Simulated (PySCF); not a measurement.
Ga(F)2(OH)(AsH3) (AsF2GaH4O), SMILES [AsH3].[F][Ga]([F])[OH] (of its parts, which are bonded in the computed structure), neutral, multiplicity 1. Atoms are numbered in the order given.

```xyz
9

Ga     0.0249     0.5287     0.7790
F      1.7547     0.2529     0.9370
F     -1.0146    -0.4634     1.7967
O     -0.5428     2.1508     0.3080
H     -1.4178     2.3447     0.6602
As    -0.0490    -0.9112    -1.3914
H      0.4560    -2.3245    -1.2648
H      0.8098    -0.4644    -2.5456
H     -1.3226    -1.1902    -2.1492
```
Charge 0, spin multiplicity 1.

Coordinates come from a PBE0-D3(BJ)/def2-SVP optimisation. One conformer was computed; it need not be the lowest.

Computed with PBE0/def2-TZVP run with PySCF.

Atomic charges (e):

```tsv
atom	IAO	Mulliken
Ga1	1.21	0.83
F2	-0.56	-0.40
F3	-0.56	-0.41
O4	-0.79	-0.57
H5	0.36	0.32
As6	0.30	-0.12
H7	0.02	0.12
H8	0.02	0.12
H9	0.01	0.11
```
